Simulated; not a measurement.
Reactions of FGaGeH5N, SMILES `[NH2][Ga]([F])[GeH3]`.

Gas-phase electronic energies from the program, PBE0-D4/def2-TZVP geometries. CBS: MP2 limit from def2 TZ/QZ plus the TZ coupled-cluster correction, frozen cores. This one scheme is used for every species, atoms too. Functionals use def2-TZVPP. Open shells (•) are unrestricted, without spin–orbit coupling. Spin–orbit coupling would lower the free atoms: a little for F; clearly for Ga, Ge. Bonds to Ga, Ge are less sure, by a few kJ/mol each and by 10 to 20 or more in all where they break to atoms, as the def2 sets lack core-valence functions. Scalar relativity is left out up to krypton. Each species was taken in one conformer, which may not be the lowest.

```csv
reaction,B2PLYP (eV),ωB97X-V (eV),PBE0-D4 (eV),ωB97M-V (eV),CCSD(T)/CBS(def2) (eV)
`[NH2][Ga]([F])[GeH3]` + CH₃OH → `C[O][Ga]([NH2])[F]` + GeH₄,-0.05,-0.05,0.09,0.00,0.00
`[NH2][Ga]([F])[GeH3]` + `O[SiH3]` → `[NH2][Ga]([F])[O][SiH3]` + GeH₄,-0.25,-0.25,-0.12,-0.19,-0.21
`[NH2][Ga]([F])[GeH3]` + H–F → `[NH2][Ga]([F])[F]` + GeH₄,-0.38,-0.39,-0.21,-0.33,-0.24
`[NH2][Ga]([F])[GeH3]` + NH₃ → `[NH2][Ga]([NH2])[F]` + GeH₄,0.14,0.12,0.24,0.17,0.14
`[NH2][Ga]([F])[GeH3]` + HCl → `[F][Ga]([Cl])[GeH3]` + NH₃,-0.81,-0.81,-0.84,-0.82,-0.75
`[NH2][Ga]([F])[GeH3]` → F• + Ga• + Ge• + 5 H• + N•,27.32,27.90,27.29,27.52,27.89
`[NH2][Ga]([F])[GeH3]` + H₂S → `[NH2][Ga]([F])[SH]` + GeH₄,-0.41,-0.43,-0.39,-0.41,-0.40
`[NH2][Ga]([F])[GeH3]` + HCl → `[NH2][Ga]([F])[Cl]` + GeH₄,-0.69,-0.72,-0.63,-0.68,-0.64
```

Largest T1 diagnostic: 0.014, for `[NH2][Ga]([F])[F]`.

Wall times of runs on species here (2 to 10 atoms): PBE0-D4/def2-TZVPP single point (15 runs), 0.15 to 5 s each; PBE0-D4/def2-TZVP vibrational analysis (13 runs), 1.2 s to 3.8 min each. They ran on 2 to 4 threads of various AMD EPYC, Arm Neoverse and Intel Xeon processors (where recorded). Some hosts were shared, and the program was a development build.
